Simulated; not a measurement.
**Which isomer of C2H10NSi+ gives these data?**

These gas-phase data were calculated for one isomer of C2H10NSi+ at PBE0-D3(BJ)/def2-SVP (harmonic, unscaled wavenumbers; equilibrium rotational constants with average atomic masses):

- rotational constants: 8.735, 3.449, 2.835 GHz
- all wavenumbers above 1500 cm⁻¹: 3511, 3455, 3219, 3212, 3182, 3161, 3095, 3062, 2313, 2294, 1611

Candidates:

(1) `CC[SiH2][NH3+]`, a singlet
(2) `C[SiH](C)[NH3+]`, a singlet
(3) `C[NH2+][SiH2]C`, a singlet

Problem. Which candidate do the data belong to?

Solution. Candidate (3). 2 modes lie between 3250 and 3800 cm⁻¹, one for each N–H bond, while (1) has 3, (2) has 3.

The same quantities for all candidates:

```
     rotational constants (GHz)                                             wavenumbers above 1500 cm⁻¹  E above the lowest, PBE0-D3(BJ)/def2-SVP (kcal/mol)
(1)         8.076, 3.497, 2.787  3541, 3540, 3438, 3172, 3148, 3109, 3059, 3056, 2316, 2294, 1615, 1614                                                 15.7
(2)         5.331, 5.054, 3.095  3547, 3546, 3442, 3175, 3175, 3160, 3159, 3060, 3060, 2295, 1616, 1615                                                  0.0
(3)         8.735, 3.449, 2.835        3511, 3455, 3219, 3212, 3182, 3161, 3095, 3062, 2313, 2294, 1611                                                 17.2
```

Each candidate is one conformer. Programs: an electronic-structure code.

Timing: 6 timed runs behind this (inputs of 14 atoms) needed 12 s to 2.4 min of wall time each (median 82 s), on 2 threads of Arm Neoverse V2. Launch command: `dft run input.yaml --threads 2 --pin off --max-ram 4350MiB --events-out events.jsonl --progress --plain --runs-dir runs`. The hosts were shared, and the program was a development build.
